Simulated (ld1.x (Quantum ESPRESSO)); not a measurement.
**Tl (Z = 81): PAW pseudisation with LDA (PZ), scalar-relativistic reference atom.**

thallium, PAW, made with ld1.x (Quantum ESPRESSO) 7.5 (LDA (PZ), scalar-relativistic). Core [Kr] 4d10 4f14 5s2, reference 5p6 5d10 6s2 6p1. Waves: 6s (bound): rcut 1.40, rcutus 1.90 bohr; 6s channel at -0.1 Ry: rcut 1.40, rcutus 1.90 bohr; 5p (bound): rcut 1.70, rcutus 1.80 bohr; 6p (bound): rcut 1.70, rcutus 1.80 bohr; 5d (bound): rcut 1.95, rcutus 2.20 bohr; 5d channel at 0.05 Ry: rcut 1.95, rcutus 2.20 bohr. Local part: all-electron potential smoothed inside 1.90 bohr (lloc = -1). Core correction: Bessel-smoothed model core inside 1.25 bohr. Augmentation charge: BESSEL, radius 1.40 bohr.

All-electron outer shells of the reference configuration (LDA (PZ), scalar-relativistic, ld1.x):

```json
{"shell": "5s", "level (eV)": "-131.30", "outermost node (bohr)": "0.46", "outermost maximum (bohr)": "0.80"}
{"shell": "4f", "level (eV)": "-114.41", "outermost node (bohr)": "–", "outermost maximum (bohr)": "0.36"}
{"shell": "5p", "level (eV)": "-76.26", "outermost node (bohr)": "0.50", "outermost maximum (bohr)": "0.90"}
{"shell": "5d", "level (eV)": "-15.62", "outermost node (bohr)": "0.53", "outermost maximum (bohr)": "1.11"}
{"shell": "6s", "level (eV)": "-9.83", "outermost node (bohr)": "1.04", "outermost maximum (bohr)": "2.08"}
{"shell": "6p", "level (eV)": "-2.58", "outermost node (bohr)": "1.23", "outermost maximum (bohr)": "2.91"}
```

**Question.** Is a potential produced?

**Answer.** No. ld1.x (Quantum ESPRESSO) 7.5 stopped with "new_paw_hamiltonian: negative rho": the pseudo-density turned negative during the self-consistent test, most likely because a state had been found with a wrong node count and its wave set to zero before. Before that it printed "Warning: n=1, l=0 expected 0 nodes, found 1".

Cost: the calculation behind this lasted 0.7 s of wall time on one thread (processor not recorded).
